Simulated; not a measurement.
Series SiMe2X2: PBE0-D4/def2-SVP single points on relaxed structures, gas phase. Binding counts from free atoms in the multiplicity of their measured ground term, without zero-point energy. The structures are stationary points that may keep the symmetry of their start.

```
                  species  atoms    state            geometry  HOMO (eV)  LUMO (eV)  gap (eV)  binding per atom (eV)  point group (within 0.1 Å)
       SiF2Me2 (C2H6F2Si)     11  singlet    PBE0-D4/def2-SVP      -8.99       1.42     10.41                   4.14                           –
    Si(OH)2Me2 (C2H8O2Si)     13  singlet     PBE-D4/def2-SVP      -8.16       1.26      9.43                   4.02                          C2
     Si(CCH)2Me2 (C6H8Si)     15  singlet    PBE0-D4/def2-SVP      -7.82      -0.03      7.79                   4.48                         C2v
 Si(NCO)2Me2 (C4H6N2O2Si)     15  singlet     PBE-D4/def2-SVP      -8.28       0.45      8.73                   4.77                         C2v
  Si(OAc)2Me2 (C6H12O4Si)     23  singlet  r2SCAN-D4/def2-SVP      -7.75       0.20      7.96                   4.50                          C2
       SiEt2Me2 (C6H16Si)     23  singlet   B3LYP-D4/def2-SVP      -7.66       1.44      9.10                   4.05                           –
 SiMe2(OiPr)2 (C8H20O2Si)     31  singlet  r2SCAN-D4/def2-SVP      -7.31       1.37      8.68                   4.19                           –
Si(NMeEt)2Me2 (C8H22N2Si)     33  singlet     PBE-D4/def2-SVP      -5.86       1.29      7.15                   4.07                           –
 SiMe2(SiMe3)2 (C8H24Si3)     35  singlet     PBE-D4/def2-SVP      -6.49       0.74      7.23                   3.96                           –
   Si(tBu)2Me2 (C10H24Si)     35  singlet     PBE-D4/def2-SVP      -7.11       1.24      8.35                   4.14                          C2
```

The gap (eV) runs from 7.15 (Si(NMeEt)2Me2) to 10.41 (SiF2Me2).

Timing: 38 of the runs behind this (inputs of 11 to 35 atoms) needed 2 to 73 s of wall time each (median 13 s), on 2 to 4 threads of various AMD EPYC, Arm Neoverse and Intel Xeon processors, plus one NVIDIA H100 GPU for 3 of the runs. Of these: PBE0-D4/def2-SVP single point (18 runs, 11 to 35 atoms), 2 to 73 s each on 2 to 4 threads, plus one NVIDIA H100 GPU for one of the runs; B3LYP-D4/def2-SVP relaxation (23 atoms), 62 s on 4 threads. This isn't a like-for-like benchmark. The hosts and some GPUs were shared, so the times are rough. The program was a development build.
